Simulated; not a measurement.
A nudged elastic band was laid between two geometries of F3GeH + FH (7 atoms, charge 0, multiplicity 1).

Computed with RKS r2SCAN-D4/def2-SVP.

- movable images: 5
- climbing image: yes
- spring: 5.0 eV/Å²
- optimiser: quadratic models (default)
- start path: through a guess of the saddle point
- force threshold: 0.05 eV/Å
- iteration limit: 60
- end points: relaxed

Initial state:

```xyz
7
Properties=species:S:1:pos:R:3
Ge 0.275 0.000 -0.017
H 0.520 0.000 1.477
F 1.794 0.000 -0.831
F -0.520 1.394 -0.622
F -0.520 -1.394 -0.622
F -2.109 0.000 1.159
H -2.327 0.000 2.060
```

Final state:

```xyz
7
Properties=species:S:1:pos:R:3
Ge -0.428 -0.001 -0.640
H 0.006 0.003 2.908
F 0.978 -0.002 0.321
F -0.437 1.390 -1.618
F -0.436 -1.389 -1.623
F -1.818 -0.004 0.343
H -0.752 0.003 2.914
```

**Question.** What changes between the two ends?

**Answer.** Bonds broken: Ge1–H2, F6–H7. Bonds formed: Ge1–F6, H2–H7. F3GeH + FH becomes F4Ge + H2.

**Question.** What energy profile does the band end with?

**Answer.** The run converged. The highest image is number 3 of 0 to 6, 139.1 kJ/mol above the first end and 155.7 kJ/mol above the last; the last end lies 16.7 kJ/mol below the first. A vibrational analysis at the climbing image gives one clearly imaginary mode, 1076i cm⁻¹: a first-order saddle point. The orbitals stay closed-shell, which can raise the energy where a bond breaks towards radicals; this wasn't checked here.

| image | path coordinate (Å) | energy (kJ/mol) | Ge1–H2 (Å) | F6–H7 (Å) | Ge1–F6 (Å) |
| --- | --- | --- | --- | --- | --- |
| 0 | 0.00 | 0.0 | 1.51 | 0.93 | 2.66 |
| 1 | 0.64 | 6.3 | 1.52 | 0.93 | 2.53 |
| 2 | 1.29 | 42.5 | 1.56 | 0.95 | 2.29 |
| 3 | 1.93 | 139.1 | 1.77 | 1.25 | 1.92 |
| 4 | 2.73 | 39.8 | 2.31 | 1.87 | 1.73 |
| 5 | 3.53 | -6.6 | 2.93 | 2.24 | 1.70 |
| 6 | 4.33 | -16.7 | 3.57 | 2.78 | 1.70 |

**Question.** What is the geometry of the highest image?

**Answer.** 
```xyz
7
Properties=species:S:1:pos:R:3
Ge -0.263 0.000 -0.019
H 0.065 0.001 1.721
F 1.456 -0.001 -0.165
F -0.665 1.459 -0.811
F -0.665 -1.459 -0.813
F -1.909 -0.001 0.971
H -0.905 0.000 1.720
```

**Question.** What are the harmonic wavenumbers there?

**Answer.** 1076i, 65, 160, 251, 291, 307, 309, 655, 721, 757, 793, 1074, 1119, 1738, 2146 cm⁻¹.

The band took 10 iterations and roughly 4 core-minutes.

The run took 67 s on 4 threads of AMD EPYC 7B13 (Zen 3), with other jobs on the host, peak memory 0.19 GiB.
